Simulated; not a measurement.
Results of a calculation; reference values are marked as such.
Problem. Species: the astatine ion At4+. Configuration: [Xe] 4f14 5d10 6p1 5f2 (not the ground configuration). Level of theory: scalar-relativistic Kohn-Sham, PBE, spin-polarised, spherical densities, point nucleus; open shells are filled with parallel spins first (spin-orbit coupling, left out, can overturn this in heavy ions) (a radial shooting solver on a logarithmic mesh with Libxc functionals). Some entries of the table are withheld. Estimate them.

orbital  occ.  eigenvalue (Ry)  <r> (bohr)  <r^2> (bohr^2)
1s up       1        -7055.302     0.01528       0.0003248
1s down     1        -7055.300     0.01528       0.0003248
2s up       1        -1281.828     0.06427        0.004905
2s down     1        -1281.828     0.06427        0.004905
2p up       3        -1090.291     0.05883        0.004236
2p down     3        -1090.290     0.05883        0.004236
3s up       1        -315.3091      0.1658         0.03148
3s down     1        -315.3040      0.1658         0.03148
3p up       3        -260.9895      0.1685         0.03294
3p down     3        -260.9843      0.1685         0.03294
3d up       5        -208.2343      0.1528         0.02731
3d down     5        -208.2303      0.1528         0.02731
4s up       1        -76.85116      0.3631          0.1488
4s down     1        -76.84640      0.3632          0.1488
4p up       3        -59.06725      0.3884          0.1713
4p down     3        -59.06288      0.3884          0.1713
4d up       5        -39.29875      0.4063          0.1902
4d down     5        -39.29421      0.4063          0.1902
4f up       7        -17.67165      0.4175          0.2068
4f down     7        -17.66546      0.4174          0.2067
5s up       1        -17.04743         (1)          0.6947
5s down     1        -17.02744         (2)          0.6932
5p up       3              (3)      0.8937          0.8980
5p down     3              (4)      0.8916          0.8932
5d up       5         -6.21728       1.108           1.401
5d down     5         -6.15235       1.099           1.376
6p up       1         -3.30065       2.145           5.118
6p down     0         -3.11021       2.134           5.068
5f up       2         -1.85045         (5)           5.725

Solution. 
(1) 5s up <r> (bohr): 0.7880
(2) 5s down <r> (bohr): 0.7873
(3) 5p up eigenvalue (Ry): -11.91857
(4) 5p down eigenvalue (Ry): -11.88699
(5) 5f up <r> (bohr): 2.204

The calculation behind this took 0.33 s (wall time) on one thread (processor not recorded).
